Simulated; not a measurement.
Question: Rf III, configuration [Hg] 5f14 6p5.75 7s2 6d0.25 (fractional occupations, a model configuration). Calculated with a radial shooting solver on a logarithmic mesh with Libxc functionals: Dirac Kohn-Sham, PBE, spin-unpolarised, spherical densities, finite nucleus; open shells fill j = l - 1/2 first; Fermi nuclear charge, rms radius 5.95 fm (estimated from 0.836 A^(1/3) + 0.57 fm). Some entries of the table are withheld. Estimate them.

orbital  occ.  eigenvalue (eV)  <1/r> (bohr^-1)
1s1/2       2              (1)            155.8
2s1/2       2        -30844.23            40.68
2p1/2       2              (2)            40.87
2p3/2       4              (3)            26.31
3s1/2       2        -8093.250            14.53
3p1/2       2        -7661.706            14.48
3p3/2       4        -5952.661            10.61
3d3/2       4              (4)            10.51
3d5/2       6              (5)            9.848
4s1/2       2        -2218.735            6.222
4p1/2       2        -2013.897            6.125
4p3/2       4        -1541.880            4.803
4d3/2       4        -1220.313            4.632
4d5/2       6        -1138.637            4.396
4f5/2       6        -715.0252            4.168
4f7/2       8        -691.8184            4.080
5s1/2       2        -539.6055            2.844
5p1/2       2        -452.5219            2.735
5p3/2       4        -326.1100            2.222
5d3/2       4        -198.9607            2.006
5d5/2       6        -180.5033            1.908
6s1/2       2         -95.9192            1.194
6p1/2       2         -68.6573            1.074
6p3/2    3.75         -47.7790           0.8553
5f5/2       6              (6)            1.432
5f7/2       8              (7)            1.389
7s1/2       2         -20.4482           0.4485
6d3/2    0.25         -19.3276           0.5902
6d5/2       0         -17.9584           0.5547

Answer: 
(1) 1s1/2 eigenvalue (eV): -157140.4
(2) 2p1/2 eigenvalue (eV): -29934.90
(3) 2p3/2 eigenvalue (eV): -22743.30
(4) 3d3/2 eigenvalue (eV): -5275.683
(5) 3d5/2 eigenvalue (eV): -4958.204
(6) 5f5/2 eigenvalue (eV): -38.1703
(7) 5f7/2 eigenvalue (eV): -35.1688

Time and hardware: the calculation behind this took 0.44 s (wall time) on one thread (processor not recorded).
